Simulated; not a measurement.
Basis sets compared for Be(CN)2 (BeC2N2). Total charge 0; singlet. Geometry B3LYP-D4/def2-TZVP. The program on 4 threads of Arm Neoverse V1 on a shared host; times are rough, and most runs start from earlier orbitals.

Cartesian coordinates in Å:
```
Be -0.008 0.003 -0.001
C -0.620 -1.318 0.761
N -1.045 -2.250 1.294
C 0.615 1.321 -0.761
N 1.058 2.244 -1.293
```

Binding counts from free atoms (Be singlet, C triplet, N quartet) in the same basis, without a counterpoise term.

| level | functions | energy (Eh) | HOMO (eV) | LUMO (eV) | binding per atom (eV) | wall time |
| --- | --- | --- | --- | --- | --- | --- |
| HF/STO-3G | 25 | -196.7221 | -11.73 | 3.21 | 2.91 | 0.1 s |
| HF/6-31G | 45 | -199.2092 | -13.54 | 0.52 | 2.81 | 0.15 s |
| PBE-D4/def2-SVP | 65 | -200.0459 | -8.84 | -3.64 | 5.43 | 0.35 s |
| PBE0-D4/def2-SVP | 65 | -200.0467 | -10.48 | -2.84 | 5.16 | 0.4 s |

(1) Estimate the rows for HF/def2-TZVP, PBE-D4/def2-TZVP, PBE0-D4/def2-TZVP (with forces).

Answers

(1) 
| level | functions | energy (Eh) | HOMO (eV) | LUMO (eV) | binding per atom (eV) | wall time |
| --- | --- | --- | --- | --- | --- | --- |
| HF/def2-TZVP | 143 | -199.3665 | -13.52 | 0.25 | 3.28 | 0.4 s |
| PBE-D4/def2-TZVP | 143 | -200.2754 | -9.06 | -3.74 | 5.39 | 0.65 s |
| PBE0-D4/def2-TZVP (with forces) | 143 | -200.2754 | -10.54 | -2.88 | 5.12 | 1 s |
